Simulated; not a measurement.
Reactions of CH5BFNS (`CSB(N)F`).

Program: an electronic-structure code. Geometries: PBE0-D4/def2-TZVP. ΔE: electronic, gas phase. CBS: MP2 limit from def2 TZ/QZ plus the TZ coupled-cluster correction, frozen cores. This one scheme is used for every species, atoms too. DFT in def2-TZVPP. No spin–orbit coupling; open shells (•) take unrestricted orbitals. Spin–orbit coupling would lower the free atoms: a little for B, C, F, S. Each species was taken in one conformer, which may not be the lowest.

| reaction | PBE-D4 (kcal/mol) | CCSD(T)/CBS(def2) (kcal/mol) |
| --- | --- | --- |
| `CSB(N)F` + SiH₄ → `CSB(F)[SiH3]` + NH₃ | 26.9 | 29.7 |
| `CSB(N)F` + H₂O → `NB(O)F` + CH₃SH | -10.7 | -12.1 |
| `CSB(N)F` + H–F → `NB(F)F` + CH₃SH | -17.6 | -18.8 |
| `CSB(N)F` → B• + C• + F• + 5 H• + N• + S• | 958.9 | 933.1 |
| `CSB(N)F` + `[F][Al]([SH])[Cl]` → `NB(F)S` + `C[S][Al]([F])[Cl]` | 1.6 | 2.0 |
| `CSB(N)F` + H–F → `CSB(F)F` + NH₃ | -8.1 | -7.6 |
| `CSB(N)F` + `C=C[SiH3]` → `NB(F)/C=C/[SiH3]` + CH₃SH | 9.9 | 9.6 |
| `CSB(N)F` + H₂O → `CSB(O)F` + NH₃ | -4.9 | -4.8 |
| `CSB(N)F` + `SB(Cl)Cl` → `CSB(Cl)Cl` + `NB(F)S` | -2.3 | -2.1 |
| `CSB(N)F` + HCl → `CSB(F)Cl` + NH₃ | 3.8 | 5.1 |

Largest T1 diagnostic: 0.014, for `CSB(F)[SiH3]`.

Wall-clock times of runs on species here: PBE0-D4/def2-TZVP vibrational analysis (17 runs), 0.8 s to 3.5 min each. They ran on 2 to 4 threads of various AMD EPYC, Arm Neoverse and Intel Xeon processors (where recorded), plus one NVIDIA H100 GPU for one of the runs. Some shared hosts and GPUs; development build.
